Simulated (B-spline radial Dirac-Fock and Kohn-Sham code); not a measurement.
## Characteristic X-ray lines: U

System: neutral uranium, [Rn] 5f4 7s2 (an excited configuration).

These are calculated numbers from a B-spline atomic structure program; the model is relaxed Dirac-Fock hole states (ΔSCF) with Breit and QED corrections and a finite nucleus. A line energy is the difference of two single-hole energies; the list is a selection of electric-dipole transitions between resolved j subshells. Correlation energy is missing from these numbers.

```tsv
line	energy (eV)	wavelength (Å)
Kβ2'	114541.3	0.10824
Kβ2''	114310.2	0.10846
Kβ1	111282.7	0.11141
Kβ3	110403.7	0.11230
Kα1	98425.6	0.12597
Kα2	94643.7	0.13100
Lγ4	21557.1	0.57514
Lγ6	20841.9	0.59488
Lγ3	20713.1	0.59858
Lγ2	20482.0	0.60533
Lγ1	20163.7	0.61489
Lγ5	19500.0	0.63582
Lβ3	17454.5	0.71033
Lβ1	17219.0	0.72004
Lβ5	17068.1	0.72641
Lβ7	16839.5	0.73627
Lβ4	16575.5	0.74800
Lβ2	16424.3	0.75488
Lβ15	16381.8	0.75684
Lβ6	15718.2	0.78879
```
